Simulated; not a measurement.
Input:

Input:
```yaml
crystal:
  periodic: [false, false, false]
  atoms:
    - {symbol: O, position_ang: [1.39901660, -0.49795935, 0.03366731]}
    - {symbol: B, position_ang: [0.19588406, -0.06972205, 0.00471395]}
    - {symbol: O, position_ang: [-0.98129508, -0.92517319, -0.15754506]}
    - {symbol: O, position_ang: [-0.18219759, 1.33930127, 0.12954563]}
    - {symbol: H, position_ang: [-1.78320164, -0.46787925, 0.10955747]}
    - {symbol: H, position_ang: [-1.08041008, 1.48713965, -0.17847023]}
basis:
  gaussian:
    orbitals: def2-TZVPD
hamiltonian:
  xc: {name: PBE0}
total_charge: -1
output: {forces: true}
```

Problem. Predict the final energy.

Solution. -251.73163 Eh (PBE0/def2-TZVPD). The basis has 175 functions.
